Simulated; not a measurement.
The ruthenium ion Ru13+, 31 electrons, occupied as [Ar] 3d10 4s1.5 4p1 5s0.5 (fractional occupations, a model configuration). Method: Dirac Kohn-Sham, PBE, spin-unpolarised, spherical densities, finite nucleus; open shells are shared between the two j in proportion to 2j + 1; Fermi nuclear charge, rms radius 4.4809 fm; computed with a radial shooting solver on a logarithmic mesh with Libxc functionals.

Normalised radial functions P(r) = r R(r) (large component), r in bohr:

r	4d3/2	5s1/2
0.001703	0.0000	0.0451
0.002218	0.0000	0.0565
0.002911	0.0000	0.0707
0.003791	0.0001	0.0871
0.004936	0.0002	0.1058
0.006428	0.0003	0.1262
0.008437	0.0007	0.1474
0.01099	0.0015	0.1654
0.01431	0.0030	0.1763
0.01878	0.0061	0.1735
0.02445	0.0121	0.1487
0.03184	0.0237	0.0941
0.04179	0.0460	0.0030
0.05441	0.0844	-0.1118
0.07085	0.1481	-0.2260
0.09226	0.2450	-0.2907
0.1211	0.3799	-0.2438
0.1577	0.5260	-0.0569
0.2053	0.6371	0.2168
0.2695	0.6312	0.4222
0.3509	0.4253	0.3503
0.457	-0.0006	-0.0391
0.5998	-0.5670	-0.5131
0.781	-1.0126	-0.5845
1.017	-1.1130	-0.0412
1.324	-0.8255	0.7142
1.738	-0.3866	0.9641
2.263	-0.1086	0.5951
2.947	-0.0156	0.1817
3.869	-0.0008	0.0227
5.037	0.0000	0.0011

4d3/2 (empty): eigenvalue -230.54 eV, 1 radial node at r = 0.457 bohr, <r> = 1.01 bohr, 90 % of the charge inside 1.48 bohr. 5s1/2: eigenvalue -169.01 eV, 4 radial nodes at r = 0.0421, 0.167, 0.447, 1.03 bohr, <r> = 1.64 bohr, 90 % of the charge inside 2.28 bohr.

Cost: the calculation behind this took 0.15 s on one thread (processor not recorded).
